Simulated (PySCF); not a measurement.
Isomers of C7H12BN, from PBE0-D3(BJ)/def2-SVP geometry optimisation, gas phase in PySCF. One conformer each, no zero-point energy, no frequencies.

Question: Which isomer lies lowest at this level?
A. `[BH3-:1][n+:2]1[cH:3][cH:4][cH:5][c:6]([CH2:7][CH3:8])[cH:9]1` with C5–C6–C7–C8 89°: A = 2883, B = 1165, C = 896.2 MHz, dipole 7.02 D
B. `[BH3-][n+]1cccc(C)c1C`: A = 2279, B = 1748, C = 1010 MHz, dipole 6.34 D
C. `[N:1]#[C:2][CH2:3][B:4]1[CH2:5][CH2:6][CH2:7][CH2:8][CH2:9]1` with C2–C3–B4–C5 -12°, C3–B4–C5–C6 -160°, B4–C5–C6–C7 -40°, C5–C6–C7–C8 59°, C6–C7–C8–C9 -60°: A = 3420, B = 912.7, C = 751.1 MHz, dipole 4.18 D
D. `[BH3-:1][n+:2]1[cH:3][cH:4][c:5]([CH2:6][CH3:7])[cH:8][cH:9]1` with C4–C5–C6–C7 90°: A = 4453, B = 945.3, C = 843.1 MHz, dipole 7.55 D
E. `[CH3:1][CH:2]1[CH2:3][CH2:4][B:5]([C:6]#[N:7])[CH2:8][CH2:9]1` with C1–C2–C3–C4 176°, C2–C3–C4–B5 40°, C3–C4–B5–C6 166°, C4–B5–C8–C9 20°: A = 4063, B = 876.0, C = 748.7 MHz, dipole 3.78 D
F. `CB(C)c1cccn1C`: A = 2445, B = 1401, C = 905.9 MHz, dipole 2.15 D

Answer: F. That is `CB(C)c1cccn1C`, 3.4 kcal/mol below the next.

```
               SMILES                                                  mapped SMILES      E (Eh)  relative (kcal/mol)  relative (kJ/mol)  dipole (D)
        CB(C)c1cccn1C     [CH3:1][B:2]([CH3:3])[c:4]1[cH:5][cH:6][cH:7][n:8]1[CH3:9]  -352.92176                  0.0                0.0        2.15
       CC1CCB(C#N)CC1  [CH3:1][CH:2]1[CH2:3][CH2:4][B:5]([C:6]#[N:7])[CH2:8][CH2:9]1  -352.91633                  3.4               14.3        3.78
[BH3-][n+]1cccc(C)c1C   [BH3-:1][n+:2]1[cH:3][cH:4][cH:5][c:6]([CH3:7])[c:8]1[CH3:9]  -352.91554                  3.9               16.3        6.34
         N#CCB1CCCCC1   [N:1]#[C:2][CH2:3][B:4]1[CH2:5][CH2:6][CH2:7][CH2:8][CH2:9]1  -352.91107                  6.7               28.1        4.18
[BH3-][n+]1ccc(CC)cc1  [BH3-:1][n+:2]1[cH:3][cH:4][c:5]([CH2:6][CH3:7])[cH:8][cH:9]1  -352.90899                  8.0               33.5        7.55
[BH3-][n+]1cccc(CC)c1  [BH3-:1][n+:2]1[cH:3][cH:4][cH:5][c:6]([CH2:7][CH3:8])[cH:9]1  -352.90795                  8.7               36.2        7.02
```

As drawn, the highest has a B–N bond, which the lowest lacks.

Time and hardware: 6 timed runs behind this (PBE0-D3(BJ)/def2-SVP geometry optimisation; inputs of 21 atoms) took 54 s to 14 min of wall time each (median 1.8 min), on one thread of various Arm Neoverse and Intel Xeon processors. The hosts were shared, so the times are rough.
